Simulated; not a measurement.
Final energies of Si(Vi)(OMe)3 in kcal/mol relative to the state "singlet", each level at its own relaxed geometry (unnamed code in def2-SVP; open shells unrestricted; singlets unrestricted at PBE, unrestricted at r2SCAN, unrestricted at PBE0). Multiplicity 5 is not shown (unconverged, doubtful, dissociated or too high). These are local relaxations, not a global search.

The multiplicity alone is fixed; the levels may sit in different spatial states of the open shells.

The structure taken as zero, at PBE0/def2-SVP:

```xyz
21

C      0.9753    -1.9034    -1.9821
C      0.1098    -0.9131    -1.7334
Si    -0.1230    -0.1702    -0.0528
O      0.0826     1.4761    -0.1019
C      1.1772     2.1548    -0.6502
O      0.9506    -0.9368     0.9362
C      0.9440    -0.8988     2.3382
O     -1.6245    -0.3777     0.5959
C     -2.7564     0.4293     0.4303
H      1.5950    -2.3248    -1.1835
H      1.0993    -2.3335    -2.9827
H     -0.4899    -0.5239    -2.5674
H      0.9104     3.2146    -0.7857
H      2.0591     2.1075     0.0129
H      1.4737     1.7485    -1.6345
H     -0.0710    -1.0453     2.7443
H      1.3328     0.0619     2.7199
H      1.5915    -1.7039     2.7179
H     -2.4909     1.4958     0.3362
H     -3.4130     0.3097     1.3066
H     -3.3328     0.1332    -0.4645
```
Charge 0, spin multiplicity 1.

```csv
state,ends at PBE0 as,PBE,r2SCAN,PBE0
triplet,"bonds of the start, tetrahedral (C1)",60.4,53.8,[?]
singlet,"bonds of the start, tetrahedral (C1)",0.0,0.0,0.0
```

### Question
Estimate the withheld PBE0 energies.

### Answer

- triplet, PBE0: 57.9
